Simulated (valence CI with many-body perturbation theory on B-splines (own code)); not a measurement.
Results of a calculation; reference values are marked as such.
Sensitivity of CI+MBPT for Lr32+

Level of theory: configuration interaction combined with many-body perturbation theory (CI+MBPT): three valence electrons over a frozen Dirac-Fock core [Xe] 4f14, a basis of 6 s, 6 p, 5 d, 5 f, 1 g functions for each j, with the one-electron correlation potential Σ1, the two-electron term Σ2, the three-electron term Σ3, Breit, model QED; selected CI, second order for the rest, scaled by the run's own slope (own B-spline code, finite nucleus).

No measured spectrum was set against this ion. As an estimate, large intervals hold to a few tenths of a per cent, small ones and those within an open d or f shell to about a per cent. Only levels of the ground parity were solved; by the run's estimate the other parity begins above the list, which can be wrong where configurations are misplaced.

The reference run has the lowest level (5d3/2^3) J=3/2 and an ionisation energy of 1022.57 eV. Its largest variational space holds 2297 state functions.

Levels are named by their leading jj configuration (3d3/2^4 stands for four electrons in 3d with j = 3/2), which in mixed levels can hold well under half, so a name can repeat and another be missing. Letters in brackets count levels of one name in rising energy.

| Level | Reference (cm⁻¹) | Shift (cm⁻¹) |
| --- | --- | --- |
| (5d3/2^2 5d5/2) J=5/2 [a] | 170661 | -247 |
| (5d3/2^2 5d5/2) J=3/2 | 182805 | -48 |
| (5d3/2^2 5d5/2) J=7/2 | 194792 | +411 |
| (5d3/2^2 5d5/2) J=1/2 | 195127 | +46 |
| (5d3/2^2 5d5/2) J=9/2 | 195161 | +761 |
| (5d3/2^2 5d5/2) J=5/2 [b] | 246479 | +609 |
| (5d3/2 5d5/2^2) J=7/2 [a] | 361803 | -498 |
| (5d3/2 5d5/2^2) J=9/2 | 373636 | -19 |
| (5d3/2 5d5/2^2) J=3/2 [a] | 382250 | -749 |
| (5d3/2 5d5/2^2) J=1/2 | 388828 | -641 |
| (5d3/2 5d5/2^2) J=5/2 [a] | 390380 | +69 |
| (5d3/2 5d5/2^2) J=11/2 | 395190 | +823 |

The ionisation energy moves by -0.62 eV.

(1) Which of these changes was made?
A. correlating orbitals by l 3 3 3 3 1 → 0 0 0 0 0
B. correlating orbitals by l 3 3 3 3 1 → 5 4 4 4 1
C. hole-hole ladder in Σ2 on → off
D. scale of Σ2 1 → 0.5

Results:

(1) D. scale of Σ2 1 → 0.5.

Timing: 5 timed runs behind this took 34 to 51 s of wall time each (median 50 s), on one thread of Arm Neoverse V1. The hosts were shared with other jobs, which can slow a run.
